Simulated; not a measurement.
Program: an electronic-structure code. Geometries: PBE0-D4/def2-TZVP. ΔE: electronic, gas phase. CBS: MP2 limit from def2 TZ/QZ plus the TZ coupled-cluster correction, frozen cores. Double bonds are as drawn, so ΔE can hold a change between cis and trans. Functionals use def2-TZVPP. Each species was taken in one conformer, which may not be the lowest. Close contacts that the SMILES don't draw, and that count in the energies: N···B 1.92 Å in `B/C=N\BO`; N···B 1.97 Å in `B/C=N\BF`.

Consider the redistribution: `C[Si](F)([SiH3])Cl` + `B/C=N\BO` → `C[Si](O)([SiH3])Cl` + `B/C=N\BF`.

| level | ΔE (kJ/mol) |
| --- | --- |
| r2SCANh-D4 | 26.8 |
| MP2/def2-SVP | 29.5 |
| MP2/def2-TZVPP | 26.6 |
| MP2/def2-QZVPP | 27.7 |

(1) What does CCSD(T)/CBS give? (An estimate is asked.)

Largest T1 diagnostic among the species: 0.016.

Answers

(1) Computed: +26.4 kJ/mol. The listed levels differ from it by 0.4, 3.1, 0.2, 1.3 kJ/mol.

In def2-TZVPP, CCSD(T) changes the Hartree–Fock value by +7.4 kJ/mol (the triples alone add +0.8 kJ/mol) and MP2 changes it by +8.8 kJ/mol. Leaving LDA and LC-ωPBE aside and taking each functional with its dispersion term where it has one, the values, not all of them listed here, spread over 5.8 kJ/mol, from BHLYP-D4 to PBE-D4.

CCSD(T)/CBS has its own doubt, a few kJ/mol and more with outer-core shells, so smaller differences from it don't rank the levels.

Wall times of runs on species here (9 to 12 atoms): LC-wPBE/def2-TZVPP single point (3 runs), 2.7 to 3.3 s each; BHLYP-D4/def2-TZVPP single point (4 runs), 2.7 to 4.9 s each; MP2/def2-QZVPP single point (4 runs), 20 to 32 s each; PBE0-D4/def2-TZVP vibrational analysis (4 runs), 2 to 3.6 min each. They ran on 2 to 4 threads of various AMD EPYC, Arm Neoverse and Intel Xeon processors. The hosts were shared, and the program was a development build.
